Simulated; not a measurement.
Results of a calculation; reference values are marked as such.
Initial-state core-level shifts of the radon ion Rn+ when its valence configuration changes from [Hg] 6p5. Level of theory: scalar-relativistic Kohn-Sham, SCAN, spin-polarised, spherical densities, finite nucleus; open shells are filled with parallel spins first (spin-orbit coupling, left out, can overturn this in heavy ions); meta-GGA in the generalised Kohn-Sham scheme; Fermi nuclear charge, rms radius 5.6915 fm (a radial shooting solver on a logarithmic mesh with Libxc functionals). Shifts are changes of the shell-averaged eigenvalues in eV (positive: less bound); the change of the density at the nucleus, which sets a Mossbauer isomer shift, is in e/bohr^3, on a base of 4.092e+06.

[
 {"valence": "[Xe] 4f13.5 5d10 6s2 6p5.5", "3d": "-14.024", "4p": "-11.491", "5s": "-5.851", "5p": "-4.938", "density at nucleus": "+218.5"},
 {"valence": "[Xe] 4f14 5d10 6s1.5 6p5.5", "3d": "-0.895", "4p": "-0.898", "5s": "-0.907", "5p": "-0.895", "density at nucleus": "-271.1"},
 {"valence": "[Xe] 4f14 5d9 6s2 6p6", "3d": "-7.467", "4p": "-7.145", "5s": "-6.115", "5p": "-5.680", "density at nucleus": "+141.4"},
 {"valence": "[Xe] 4f13 5d10 6s2 6p6", "3d": "-28.250", "4p": "-23.078", "5s": "-11.711", "5p": "-9.889", "density at nucleus": "+443.2"},
 {"valence": "[Xe] 4f14 5d10 6s1 6p6", "3d": "-1.781", "4p": "-1.792", "5s": "-1.814", "5p": "-1.787", "density at nucleus": "-551.4"}
]

Time and hardware: 6 timed runs behind this took 0.33 to 0.44 s of wall time each (median 0.38 s), on one thread (processor not recorded).
